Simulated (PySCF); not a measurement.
Species: (H2Al-mu-CCH)2, C4H6Al2.
Structure used (PBE0-D3(BJ)/def2-SVP), in Å, numbered top down from 1:
```
atom  x, y, z in Å
Al1    0.2904    1.3375   -0.4125
H2    -0.9075    2.3740   -0.3429
H3     1.7662    1.6422   -0.9016
C4     0.4086    0.3805    1.4316
C5     0.7188    0.6072    2.5970
Al6   -0.2536   -1.3193    0.4090
H7    -1.7264   -1.6386    0.8984
H8     0.9594   -2.3361    0.3290
C9    -0.3862   -0.3486   -1.4337
C10   -0.7242   -0.6580   -2.5720
H11    0.9887    0.8064    3.6217
H12   -1.0188   -0.9299   -3.5729
```

The closed-shell ground state was solved at several levels (PySCF, density fitting, gas phase, non-relativistic).

```json
{"level": "PBE0/pcSseg-1 (pcSseg-2 on Al)", "basis functions": "184", "HOMO (eV)": "-7.88", "LUMO (eV)": "-1.70", "gap (eV)": "6.18", "dipole (D)": "0.21"}
{"level": "B3LYP/pcSseg-1 (pcSseg-2 on Al)", "basis functions": "184", "HOMO (eV)": "-7.68", "LUMO (eV)": "-1.90", "gap (eV)": "5.78", "dipole (D)": "0.20"}
{"level": "PBE/pcSseg-1 (pcSseg-2 on Al)", "basis functions": "184", "HOMO (eV)": "-6.68", "LUMO (eV)": "-2.59", "gap (eV)": "4.09", "dipole (D)": "0.19"}
```

**Question.** Estimate the row for PBE0/def2-SVPD, a basis of 176 functions; the other rows only guide the guess.

**Answer.** HOMO -7.88 eV, LUMO -1.74 eV, gap 6.14 eV, dipole 0.19 D.

**Question.** Over all these levels, which gives the widest orbital gap and which the narrowest?

**Answer.** PBE0/pcSseg-1 (pcSseg-2 on Al) (global hybrid, 25 % exact exchange) has the widest, 6.18 eV, and PBE/pcSseg-1 (pcSseg-2 on Al) (GGA) the narrowest, 4.09 eV. The two share the basis. From the narrowest to the widest the HOMO moves by -1.20 eV and the LUMO by +0.89 eV.

**Question.** In the pcSseg-1 (pcSseg-2 on Al) basis, how does the gap go with the fixed share of exact exchange?

**Answer.** PBE (0 %) 4.09 eV; B3LYP (20 %) 5.78 eV; PBE0 (25 %) 6.18 eV. Each rise in the share widens the gap here.

**Question.** How far do the dipole and the HOMO energy spread over the levels?

**Answer.** The dipole runs from 0.19 to 0.21 D (mean 0.20 D) and the HOMO from -7.88 to -6.68 eV.

One conformer stands for the species.

Wall time of the runs with 12 atoms in the input: B3LYP/pcSseg-1 Al:pcSseg-2 NMR shielding, 17 s; PBE/pcSseg-1 Al:pcSseg-2 NMR shielding, 23 s; PBE0/pcSseg-1 Al:pcSseg-2 NMR shielding, 24 s; TDDFT PBE0/def2-SVPD, 2 min. They ran on one thread of Arm Neoverse V2. The times give a sense of scale, and aren't a controlled comparison. The hosts were shared with other jobs.
